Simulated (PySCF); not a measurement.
These are TPSSh-D3(BJ)/def2-TZVP // BP86-D3(BJ)/def2-SVP (PySCF) values and carry that method's errors. Gas-phase values, no solvent. One relaxed conformer stands for a flexible species; it need not be the lowest. 

Reference species: [Mo(CO)6] (neutral, multiplicity 1).

```yaml
HOMO: -6.86 eV
HOMO–LUMO gap: 4.36 eV
LUMO: -2.50 eV
```

Changed species: [Mo(CO)5(H2S)] (L = H2S; the reference has L = CO).

Question: Predict the effect on the HOMO, HOMO–LUMO gap and LUMO.

Answer: the HOMO rises by 0.71 eV, to -6.15 eV; the HOMO–LUMO gap falls by 0.76 eV, to 3.60 eV; the LUMO falls by 0.05 eV, to -2.55 eV.
